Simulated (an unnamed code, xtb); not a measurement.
**Isomers of CH3ClF2Sn in order of energy**

4 gas-phase structures of CH3ClF2Sn, found in a search over its isomers (lower ones may exist). Each was relaxed with GFN2-xTB:

A. `F[CH](F)[SnH2][Cl]`, a singlet
B. `F[CH2][Sn@H]([F])[Cl]`, a singlet
C. `[CH3][Sn]([F])([F])[Cl]`, a singlet
D. `[F][SnH]([F])[CH2]Cl`, a singlet

Question: Estimate their order in r2SCAN-D4/def2-SVP energy at these geometries, lowest first.

Answer: Calculated order at r2SCAN-D4/def2-SVP: C (0.000), B (1.670), D (2.027), A (2.578) eV.

Energies above the lowest of each column, in eV; the last columns are at B3LYP-D3(BJ)/def2-SVP geometries and were run for some of them only (a dash: not run or not comparable):

| structure | GFN2-xTB | HF/STO-3G | r2SCAN-D4/def2-SVP | B3LYP-D3(BJ)/def2-SVP | CCSD(T)/def2-SVP + ΔMP2/def2-TZVPP |
| --- | --- | --- | --- | --- | --- |
| C | 0.000 | 0.000 | 0.000 | 0.000 | 0.000 |
| B | 1.129 | 0.705 | 1.670 | 1.599 | 1.829 |
| D | 1.610 | 2.969 | 2.027 | 1.894 | 1.877 |
| A | 2.015 | 0.539 | 2.578 | – | – |

Every level run on C puts it lowest or level with the lowest. Flexible structures stand in one conformer each, not always the lowest. Frequencies (B3LYP-D3(BJ)/def2-SVP) were run for B, C, D alone. Atoms past krypton carry core potentials in the def2 sets, without spin–orbit terms. ΔMP2 is the change of the MP2 energy from the smaller to the larger basis.

Over these structures GFN2-xTB departs from r2SCAN-D4/def2-SVP by 0.190 eV on average once a common shift is removed. The r2SCAN-D4/def2-SVP energy: about 0.99 s on a shared host (unnamed code).
